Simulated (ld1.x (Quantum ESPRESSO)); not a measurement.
# Scattering properties, PAW potential for curium (Cm)

| Item | Value |
| --- | --- |
| Element | curium |
| Generator | ld1.x (Quantum ESPRESSO) 7.5 |
| Type | PAW |
| Functional | LDA (PZ) |
| Relativity | scalar-relativistic |
| Frozen core | [Xe] 4f14 5d10 5f7 |
| Valence charge | 11 |
| Reference configuration | 6s2 6p6 6d1 7s0 7p0 (charge +2) |
| Partial waves | 6s (bound): rcut 1.75, rcutus 1.90 bohr; 7s (bound, empty): rcut 1.75, rcutus 1.90 bohr; 6p (bound): rcut 2.40, rcutus 2.55 bohr; 7p (bound, empty): rcut 2.40, rcutus 2.55 bohr; 6d (bound): rcut 2.00, rcutus 2.70 bohr; 6d channel at 1.2 Ry: rcut 2.00, rcutus 2.70 bohr |
| Local potential | all-electron potential smoothed inside 2.25 bohr (lloc = -1) |
| Core correction | Bessel-smoothed model core inside 1.45 bohr |
| Augmentation charge | BESSEL, radius 1.55 bohr |

The phase is arctan(r·u′/u) with u = r·R(r), unwrapped; energies in Ry, scanned from -7 to 5 Ry. A pole is an energy at which the radial function vanishes at the test radius. The pseudo phase is shifted by a multiple of π to meet the all-electron one at the reference energy, and phase errors are pseudo minus all-electron; the curves can meet again beyond the range given. Levels narrower than the energy grid can be missing from the lists of poles.

For each channel, where are the poles, and over which energies does the pseudopotential scatter like the atom?

| channel | radius (bohr) | reference energy (Ry) | poles, all-electron | poles, pseudo | unbroken range about the reference energy with phases within 0.05 rad | phase error 1 Ry above the reference energy (rad) |
| --- | --- | --- | --- | --- | --- | --- |
| s | 2.94 | -1.19 | -5.13, 1.29 | -5.13, 1.18 | below 2.4 | -0.003 |
| p | 2.94 | -0.78 | -2.75, 3.23 | -2.75, 3.39 | the whole range | +0.007 |
| d | 2.94 | -1.09 | -0.18 | -0.18 | the whole range | +0.000 |

The ghost test of this file was not conclusive. Its overlap operator is not positive definite in a basis up to 400 Ry (lowest eigenvalue p -0.03), so the file is unfit for use: the generalised eigenproblem breaks down once the basis is large enough, and its test numbers describe a broken file.

Phases in the s channel:

```csv
E (Ry),all-electron,pseudo
-7.00,1.415,1.415
-6.48,1.404,1.404
-5.96,1.387,1.387
-5.44,1.336,1.335
-4.92,-1.714,-1.714
-4.40,-1.764,-1.764
-3.88,-1.794,-1.795
-3.36,-1.831,-1.832
-2.84,-1.886,-1.886
-2.32,-1.979,-1.979
-1.80,-2.185,-2.185
-1.28,-2.845,-2.845
-0.76,-4.014,-4.015
-0.24,-4.430,-4.433
0.28,-4.582,-4.586
0.80,-4.662,-4.669
1.32,-4.715,-4.727
1.84,-4.758,-4.779
2.36,-4.797,-4.843
2.88,-4.841,-4.963
3.40,-4.898,-5.617
3.92,-4.990,-7.532
4.44,-5.184,-7.756
4.96,-5.837,-7.834
```

Timing: the run behind this needed 5.8 s of wall time on one thread (processor not recorded).
